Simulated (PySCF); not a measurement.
Species: C₈H₉N.
Geometry (PBE/def2-SV(P), Å), atoms numbered from 1 in this order:
```
atom  x, y, z in Å
C1     2.858   -1.018   -0.423
C2     1.627   -0.465   -0.175
C3     1.505    0.928    0.250
C4     0.289    1.493    0.488
C5    -0.964    0.763    0.310
C6    -2.169    1.398    0.454
C7    -0.849   -0.666   -0.057
N8    -2.025   -1.389   -0.209
C9     0.392   -1.219   -0.288
H10    3.781   -0.423   -0.309
H11    2.963   -2.069   -0.741
H12    2.428    1.519    0.368
H13    0.215    2.549    0.798
H14   -2.212    2.463    0.740
H15   -3.132    0.902    0.247
H16   -1.909   -2.401   -0.312
H17   -2.790   -1.141    0.425
H18    0.463   -2.286   -0.560
```

Method: PySCF, PBE/def2-SV(P) geometry optimisation, gas phase.

Take the most abundant isotopes and a rigid rotor. 

What are A, B and C (cm⁻¹)?

Ia = 170.08, Ib = 358.61, Ic = 527.66 u·Å²; 505379 MHz·u·Å²/I gives 2971, 1409 and 957.8 MHz, that is A = 0.09911, B = 0.04701, C = 0.03195 cm⁻¹.

Classify the top.

An asymmetric top: κ = (2 × 1409 − 2971 − 957.8)/(2971 − 957.8) = -0.55.

What does the inertial defect say?

Not planar: Δ = Ic − Ia − Ib = -1.03 u·Å². For a rigid frame Δ = −2 Σ m c², so Σ m c² = 0.52 u·Å² lies off the ab plane: 0.34 from hydrogen and 0.17 from heavier atoms. The atom farthest from that plane is 0.50 Å away.

Give the other two planar moments, Paa and Pbb, and the rms extents of the mass along the axes.

Paa = Σ m a² = (Ib + Ic − Ia)/2 = 358.09 and Pbb = Σ m b² = (Ia + Ic − Ib)/2 = 169.57 u·Å². With the mass M = 119.07 u, the rms extents √(P/M) along a, b and c are 1.73, 1.19, 0.07 Å.

Where do the levels up to J = 4 lie, in K?

Above 0(0,0), as E/k:
J = 1: 1(0,1) 0.114, 1(1,1) 0.189, 1(1,0) 0.210
J = 2: 2(0,2) 0.337, 2(1,2) 0.394, 2(1,1) 0.459, 2(2,1) 0.684, 2(2,0) 0.688
J = 3: 3(0,3) 0.662, 3(1,3) 0.700, 3(1,2) 0.830, 3(2,2) 1.025, 3(2,1) 1.044, 3(3,1) 1.456, 3(3,0) 1.457
J = 4: 4(0,4) 1.082, 4(1,4) 1.104, 4(1,3) 1.318, 4(2,3) 1.476, 4(2,2) 1.530, 4(3,2) 1.917, 4(3,1) 1.921, 4(4,1) 2.512, 4(4,0) 2.512

Predict some low-J microwave lines.

The dipole components are |μa| = 1.26 D, |μb| = 1.06 D, |μc| = 0.90 D. The squared components, which scale the intensities, stand as 1.00 : 0.71 : 0.52 (a : b : c). Some lines, for components of 0.1 D or more:

```json
{"type": "a", "branch": "Q", "J(Ka,Kc)": "1(1,0) ← 1(1,1)", "MHz": "452", "lower level (cm⁻¹)": "0.131"}
{"type": "c", "branch": "Q", "J(Ka,Kc)": "2(1,2) ← 2(0,2)", "MHz": "1195", "lower level (cm⁻¹)": "0.234"}
{"type": "a", "branch": "Q", "J(Ka,Kc)": "2(1,1) ← 2(1,2)", "MHz": "1355", "lower level (cm⁻¹)": "0.274"}
{"type": "c", "branch": "Q", "J(Ka,Kc)": "1(1,1) ← 1(0,1)", "MHz": "1562", "lower level (cm⁻¹)": "0.079"}
{"type": "b", "branch": "Q", "J(Ka,Kc)": "1(1,0) ← 1(0,1)", "MHz": "2014", "lower level (cm⁻¹)": "0.079"}
{"type": "a", "branch": "R", "J(Ka,Kc)": "1(0,1) ← 0(0,0)", "MHz": "2367", "lower level (cm⁻¹)": "0.000"}
{"type": "b", "branch": "Q", "J(Ka,Kc)": "2(1,1) ← 2(0,2)", "MHz": "2550", "lower level (cm⁻¹)": "0.234"}
{"type": "b", "branch": "R", "J(Ka,Kc)": "2(0,2) ← 1(1,1)", "MHz": "3088", "lower level (cm⁻¹)": "0.131"}
{"type": "b", "branch": "R", "J(Ka,Kc)": "1(1,1) ← 0(0,0)", "MHz": "3929", "lower level (cm⁻¹)": "0.000"}
{"type": "a", "branch": "R", "J(Ka,Kc)": "2(1,2) ← 1(1,1)", "MHz": "4283", "lower level (cm⁻¹)": "0.131"}
{"type": "c", "branch": "R", "J(Ka,Kc)": "1(1,0) ← 0(0,0)", "MHz": "4381", "lower level (cm⁻¹)": "0.000"}
{"type": "a", "branch": "R", "J(Ka,Kc)": "2(0,2) ← 1(0,1)", "MHz": "4650", "lower level (cm⁻¹)": "0.079"}
{"type": "c", "branch": "Q", "J(Ka,Kc)": "2(2,1) ← 2(1,1)", "MHz": "4686", "lower level (cm⁻¹)": "0.319"}
{"type": "b", "branch": "Q", "J(Ka,Kc)": "2(2,0) ← 2(1,1)", "MHz": "4771", "lower level (cm⁻¹)": "0.319"}
{"type": "a", "branch": "R", "J(Ka,Kc)": "2(1,1) ← 1(1,0)", "MHz": "5186", "lower level (cm⁻¹)": "0.146"}
{"type": "b", "branch": "R", "J(Ka,Kc)": "2(1,2) ← 1(0,1)", "MHz": "5845", "lower level (cm⁻¹)": "0.079"}
{"type": "b", "branch": "Q", "J(Ka,Kc)": "2(2,1) ← 2(1,2)", "MHz": "6041", "lower level (cm⁻¹)": "0.274"}
{"type": "c", "branch": "R", "J(Ka,Kc)": "2(1,1) ← 1(0,1)", "MHz": "7199", "lower level (cm⁻¹)": "0.079"}
{"type": "b", "branch": "R", "J(Ka,Kc)": "2(2,1) ← 1(1,0)", "MHz": "9872", "lower level (cm⁻¹)": "0.146"}
{"type": "c", "branch": "R", "J(Ka,Kc)": "2(2,0) ← 1(1,0)", "MHz": "9956", "lower level (cm⁻¹)": "0.146"}
{"type": "c", "branch": "R", "J(Ka,Kc)": "2(2,1) ← 1(1,1)", "MHz": "10323", "lower level (cm⁻¹)": "0.131"}
{"type": "b", "branch": "R", "J(Ka,Kc)": "2(2,0) ← 1(1,1)", "MHz": "10408", "lower level (cm⁻¹)": "0.131"}
```

Whether it is a minimum is left open (no frequencies). Zero-point vibration and centrifugal distortion are left out. A rigid rotor knows nothing of inversion at nitrogen, which can split or shift real lines. Quadrupole hyperfine structure (14N) is left out.

On Arm Neoverse V1, one thread, no GPU, on a shared host, this took 79 s of wall time and 0.59 GiB of memory at its peak. This is the geometry optimisation.
